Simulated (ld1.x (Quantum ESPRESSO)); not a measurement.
Results of a calculation; reference values are marked as such.
**Pseudopotentials across the periodic table**

Generated with ld1.x 7.5 (TM, RRKJ, ultrasoft, PAW), atompaw 4.2 or ONCVPSP 4.0.1. The cutoff is in Ry: for ld1.x and atompaw files where the sum of valence levels is converged to 10 mRy in a Bessel basis, for ONCV files where the hardest occupied wave has 1 mHa per electron of residual kinetic energy. The error is the largest all-electron minus pseudo excitation energy over each file’s own test configurations (ionisations up to +4, promotions, holes and added fractions of an electron), all of which were solved. The labels leave out finer settings (local radius, basis sizes, second energies), which also bear on the numbers. Spin-polarised tests are not counted. The rows are a selection from randomly drawn settings: files with unsolved tests, undetermined cutoffs or missed reference levels are left out.

A true bound ghost makes a file unfit for plane-wave use even where its test errors are small: the radial tests pick states by their node count and pass the ghost by.

| element | potential | cutoff (Ry) | largest error (meV) | bound ghosts |
| --- | --- | --- | --- | --- |
| Cl | PAW, PBE, scalar-relativistic, rc 1.15/1.20 (sp), local smoothed, core correction yes, reference 3s2 3p4.5 | 30 | -77 | none |
| Sb | ultrasoft, PBE, fully relativistic, rc 2.10/2.35 (sp), local smoothed, core correction yes, reference 5s1.75 5p3.25 | 6 | -565 | none |
| I | TM, PBE, scalar-relativistic, rc 1.35/2.10 (sp), local p, core correction yes, reference 5s1.75 5p5.25 | 70 | -90 | none |
| Pt | TM semilocal, LDA (PZ), scalar-relativistic, rc 1.75/3.70/1.65/4.05 (spdf), local d, core correction yes, reference 5d8 6s2 6p0 | 45 | -339 | none |
| Np | TM, Wu–Cohen, scalar-relativistic, rc 3.22/5.00/3.66/2.16 (spdf), local smoothed, core correction no, reference 5f4 6d1 7s1 7p1 | 70 | -267 | s, p |

**Question.** Fill in the row for Cr: ultrasoft, BP86, scalar-relativistic, rc 1.60/1.45/2.00/1.65 (spdf), local smoothed, core correction yes, reference 3s2 3p6 3d4 4s0 4p0.

**Answer.** cutoff 40 Ry, largest error +74 meV, bound ghosts: none.

Run times: 6 timed runs behind this needed 0.98 to 2.8 s of wall time each (median 1.9 s), on one thread (processor not recorded).
